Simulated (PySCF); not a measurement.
Spectrum to structure. Theory: TDDFT CAM-B3LYP/def2-SVPD, vertical, gas phase, core orbitals frozen in the response in PySCF. Geometries: PBE0-D3(BJ)/def2-SVP, one conformer each. Relativistic effects are left out although some hold elements past zinc.

```json
{"state": "S1", "λ (nm)": "171.1", "f": "0.0004"}
{"state": "S2", "λ (nm)": "171.1", "f": "0.0005"}
{"state": "S3", "λ (nm)": "168.8", "f": "0.0000"}
{"state": "S4", "λ (nm)": "164.5", "f": "0.0022"}
{"state": "S5", "λ (nm)": "164.4", "f": "0.0050"}
{"state": "S6", "λ (nm)": "158.0", "f": "0.024"}
{"state": "S7", "λ (nm)": "157.8", "f": "0.029"}
{"state": "S8", "λ (nm)": "144.8", "f": "0.013"}
{"state": "S9", "λ (nm)": "144.7", "f": "0.013"}
{"state": "S10", "λ (nm)": "140.8", "f": "0.414"}
{"state": "S11", "λ (nm)": "139.0", "f": "0.0001"}
{"state": "S12", "λ (nm)": "134.6", "f": "0.025"}
{"state": "S13", "λ (nm)": "134.6", "f": "0.023"}
{"state": "S14", "λ (nm)": "130.3", "f": "0.012"}
{"state": "S15", "λ (nm)": "130.3", "f": "0.011"}
```

Question: Which structure fits?
A. `C1=CC1CO`
B. `C#COCC`
C. `[H]/N=C/CO`
D. `O=C=[N][GeH3]`
E. `CC(C)=C=O`

Answer: D. Its S1, at 7.25 eV, is the highest among the candidates; the nearest of the others has S1 at 6.21 eV. Löwdin shares by element: HOMO (one of a set within 0.03 eV) nitrogen 39%, oxygen 28%, carbon 14%, germanium 9%; LUMO germanium 57%, hydrogen 28% (atoms not listed hold the other 16%). At the same level the other candidates give, for their lowest levels:
- `OCC1C=C1`: 203 nm (f 0.039); 194 nm (f 0.019); 179 nm (f 0.008); 169 nm (f 0.004); 167 nm (f 0.028); T1 4.06 eV; HOMO -8.67, LUMO 0.75 eV
- `C#COCC`: 200 nm (f 0.001); 188 nm (f 0.032); 179 nm (f 0.003); 172 nm (f 0.033); 167 nm (f 0.014); HOMO -8.34, LUMO 1.23 eV
- `CC(C)=C=O`: 366 nm (f 0.000); 223 nm (f 0.000); 183 nm (f 0.012); 176 nm (f 0.000); 167 nm (f 0.206); T1 3.02 eV; HOMO -7.60, LUMO 0.43 eV
- `[H]/N=C/CO`: 215 nm (f 0.001); 187 nm (f 0.057); 163 nm (f 0.000); 160 nm (f 0.017); 157 nm (f 0.000); T1 4.98 eV; HOMO -9.36, LUMO 0.61 eV
Triplets come from the Tamm–Dancoff approximation.

Time and hardware: 5 timed runs behind this (TDDFT CAM-B3LYP/def2-SVPD; inputs of 7 to 11 atoms) took 9 to 87 s of wall time each (median 23 s), on one thread of Arm Neoverse V1 (where recorded). Some hosts were shared, so the times are rough.
